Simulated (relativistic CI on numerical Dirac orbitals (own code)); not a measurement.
## Calculated levels, Bh⁵⁷⁺

Method of calculation: Dirac-Coulomb-Breit CI, orbitals from a KLI potential per configuration, model QED (radiative potential, 1s self-energy scaled to tabulated hydrogen-like ionisation energies), unscaled Slater integrals (own radial code, finite nucleus).

Configuration list (outside the closed core [Ar] 3d10): 4s²4p⁶4d¹⁰4f⁴, 4s²4p⁶4d⁹4f⁵, 4s²4p⁶4d¹⁰4f³5s, 4s²4p⁵4d¹⁰4f⁵, 4s²4p⁶4d¹⁰4f³5p, 4s²4p⁶4d¹⁰4f²5s², 4s4p⁶4d¹⁰4f⁵, 4s²4p⁶4d⁹4f⁴5s, 4s²4p⁶4d¹⁰4f²5s5p, 4s²4p⁶4d¹⁰4f³5d, 4s²4p⁶4d⁹4f³5s², 4s²4p⁶4d¹⁰4f²5s5d, 4s²4p⁶4d¹⁰4f²5p², 4s²4p⁶4d¹⁰4f³5f, 4p⁶4d¹⁰4f⁶, 4s²4p⁶4d¹⁰4f³5g, 4s²4p⁶4d¹⁰4f²5p5d, 4s²4p⁶4d¹⁰4f³6s, 4s²4p⁵4d¹⁰4f³5s², 4s²4p⁶4d¹⁰4f³6d. Levels of other configurations are missing.

The lowest level is 4s²4p⁶4d¹⁰4f⁴ ³H4, with 40 % of that term; Hund's rules for 4s²4p⁶4d¹⁰4f⁴ give ⁵I with J = 4, of which the calculation keeps J, while another term leads.

```csv
No.,Configuration,Term,J,E (cm⁻¹),%,Next component (%),Landé g,jj configuration (%)
1,4s²4p⁶4d¹⁰4f⁴,³H,4,0,40,35 ⁵I,0.786,4f5/2^4 (97)
2,4s²4p⁶4d¹⁰4f⁴,³F,2,58756,39,17 ³D,0.851,4f5/2^4 (99)
3,4s²4p⁶4d¹⁰4f⁴,³P,0,187527,60,26 ⁵D,,4f5/2^4 (98)
4,4s²4p⁶4d¹⁰4f⁴,⁵I,5,235489,66,28 ³H,0.944,4f5/2^3 4f7/2 (97)
5,4s²4p⁶4d¹⁰4f⁴,⁵I,4,268523,36,19 ³F,0.942,4f5/2^3 4f7/2 (96)
6,4s²4p⁶4d¹⁰4f⁴,⁵F,1,283696,57,36 ³D,0.272,4f5/2^3 4f7/2 (99)
7,4s²4p⁶4d¹⁰4f⁴,³K,6,287648,44,25 ⁵I,0.960,4f5/2^3 4f7/2 (95)
8,4s²4p⁶4d¹⁰4f⁴,³L,7,294845,38,33 ³K,0.975,4f5/2^3 4f7/2 (97)
9,4s²4p⁶4d¹⁰4f⁴,³G,3,299348,47,21 ⁵F,0.938,4f5/2^3 4f7/2 (99)
10,4s²4p⁶4d¹⁰4f⁴,³M,8,299709,35,27 ¹L,0.987,4f5/2^3 4f7/2 (98)
11,4s²4p⁶4d¹⁰4f⁴,⁵G,2,303832,39,17 ³D,0.779,4f5/2^3 4f7/2 (99)
12,4s²4p⁶4d¹⁰4f⁴,⁵G,3,312213,36,33 ³F,1.069,4f5/2^3 4f7/2 (99)
13,4s²4p⁶4d¹⁰4f⁴,³P,2,325824,30,20 ¹D,1.280,4f5/2^3 4f7/2 (97)
14,4s²4p⁶4d¹⁰4f⁴,³I,5,347512,24,23 ³G,1.038,4f5/2^3 4f7/2 (97)
15,4s²4p⁶4d¹⁰4f⁴,³F,4,383585,29,25 ¹G,1.100,4f5/2^3 4f7/2 (97)
16,4s²4p⁶4d¹⁰4f⁴,⁵D,1,411961,58,42 ³P,1.491,4f5/2^3 4f7/2 (98)
17,4s²4p⁶4d¹⁰4f⁴,³G,4,438297,21,20 ³H,1.068,4f5/2^3 4f7/2 (89)
18,4s²4p⁶4d¹⁰4f⁴,³H,6,440005,30,24 ¹I,1.037,4f5/2^3 4f7/2 (95)
19,4s²4p⁶4d¹⁰4f⁴,³G,5,470977,25,25 ³H,1.088,4f5/2^3 4f7/2 (86)
20,4s²4p⁶4d¹⁰4f⁴,³F,3,473117,27,20 ⁵D,1.124,4f5/2^3 4f7/2 (90)
21,4s²4p⁶4d¹⁰4f⁴,⁵D,2,474297,32,17 ³P,1.230,4f5/2^3 4f7/2 (88)
22,4s²4p⁶4d¹⁰4f⁴,⁵I,6,502448,62,24 ³K,1.016,4f5/2^2 4f7/2^2 (96)
23,4s²4p⁶4d¹⁰4f⁴,⁵I,7,531741,47,33 ³L,1.042,4f5/2^2 4f7/2^2 (95)
24,4s²4p⁶4d¹⁰4f⁴,³M,8,544076,39,33 ³K,1.053,4f5/2^2 4f7/2^2 (97)
25,4s²4p⁶4d¹⁰4f⁴,³H,4,553212,26,21 ⁵F,0.993,4f5/2^2 4f7/2^2 (97)
26,4s²4p⁶4d¹⁰4f⁴,⁵I,5,555285,20,20 ³G,1.074,4f5/2^2 4f7/2^2 (95)
27,4s²4p⁶4d¹⁰4f⁴,⁵F,2,562809,59,32 ¹D,0.978,4f5/2^2 4f7/2^2 (98)
28,4s²4p⁶4d¹⁰4f⁴,³G,3,566966,43,27 ⁵F,0.959,4f5/2^2 4f7/2^2 (99)
29,4s²4p⁶4d¹⁰4f⁴,³P,1,578006,62,26 ⁵F,1.003,4f5/2^2 4f7/2^2 (99)
30,4s²4p⁶4d¹⁰4f⁴,³M,9,580571,73,27 ³L,1.028,4f5/2^2 4f7/2^2 (100)
31,4s²4p⁶4d¹⁰4f⁴,⁵S,2,581236,42,21 ¹D,1.320,4f5/2^2 4f7/2^2 (95)
32,4s²4p⁶4d¹⁰4f⁴,³L,8,586212,59,35 ¹L,1.007,4f5/2^2 4f7/2^2 (99)
33,4s²4p⁶4d¹⁰4f⁴,³F,4,592736,43,19 ⁵F,1.198,4f5/2^2 4f7/2^2 (97)
34,4s²4p⁶4d¹⁰4f⁴,³P,0,600720,90,9 ⁵D,,4f5/2^2 4f7/2^2 (99)
35,4s²4p⁶4d¹⁰4f⁴,³I,6,602516,46,31 ³H,1.025,4f5/2^2 4f7/2^2 (98)
36,4s²4p⁶4d¹⁰4f⁴,³H,5,602605,37,27 ³I,1.030,4f5/2^2 4f7/2^2 (95)
37,4s²4p⁶4d¹⁰4f⁴,³F,2,605837,38,29 ⁵G,0.717,4f5/2^2 4f7/2^2 (98)
38,4s²4p⁶4d¹⁰4f⁴,⁵G,4,611225,35,17 ¹G,1.076,4f5/2^2 4f7/2^2 (90)
39,4s²4p⁶4d¹⁰4f⁴,³I,7,614161,36,32 ¹K,1.032,4f5/2^2 4f7/2^2 (97)
40,4s²4p⁶4d¹⁰4f⁴,³D,3,615135,37,36 ³F,1.145,4f5/2^2 4f7/2^2 (95)
41,4s²4p⁶4d¹⁰4f⁴,¹I,6,623087,34,29 ³H,1.056,4f5/2^2 4f7/2^2 (94)
42,4s²4p⁶4d¹⁰4f⁴,¹N,10,634072,58,42 ³M,1.033,4f5/2^2 4f7/2^2 (98)
43,4s²4p⁶4d¹⁰4f⁴,³H,4,649607,40,28 ³F,1.091,4f5/2^2 4f7/2^2 (99)
44,4s²4p⁶4d¹⁰4f⁴,³H,5,655780,28,24 ³I,1.046,4f5/2^2 4f7/2^2 (91)
45,4s²4p⁶4d¹⁰4f⁴,³K,6,658261,41,29 ⁵G,1.067,4f5/2^2 4f7/2^2 (96)
```

Energies count from the lowest computed level. Filled j subshells are mostly left out of the jj labels.

The mean weight of the leading LS term, summed over parents, in these 45 levels is 42 %, and that of the leading jj configuration (from the same eigenvectors) 96 %, so jj coupling describes them better and the LS labels are nominal.

At this charge energies of transitions that change n are usually good to better than 1 %, and those within a shell (Δn = 0) to a few per cent.

LS names give the leading component of a level, which can be under half, so a name can repeat, a term be missing and a line seem to break the LS rules.

Cost: the calculation behind this took 14 s on one thread (processor not recorded).
